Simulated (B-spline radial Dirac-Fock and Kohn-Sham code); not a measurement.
# Db⁶⁷⁺: scattering cross sections and density moments

System: the Db⁶⁷⁺ ion in the configuration [Kr] 4d2 (predicted ground configuration).

These are calculated numbers from a B-spline atomic structure program; the model is Dirac-Fock densities.

* Sum of ⟨r⟩: 4.996 bohr
* Sum of ⟨r²⟩: 1.023 bohr²
* Sum of ⟨1/r⟩: 860.73 per bohr
* Langevin diamagnetic susceptibility: -0.810 × 10⁻⁶ cm³/mol
* Lamb shielding (α²/3)Σ⟨1/r⟩: 15280 ppm

Coherent scattering is the Thomson cross section weighted by f₀², without anomalous dispersion; incoherent scattering is Klein-Nishina weighted by S. The Lamb formula is the non-relativistic shielding expression. Electron correlation is left out. A dash stands where the photon energy is too low for the impulse approximation behind that column.

```csv
hν (keV),coherent (b),incoherent (b),incoherent per electron (b)
1,959.4,–,–
2,955.7,–,–
10,850.5,–,–
17.4793,689.3,–,–
20,635.1,–,–
30,457.2,5.791,0.152
100,98.77,11.53,0.303
200,32.73,12.20,0.321
```
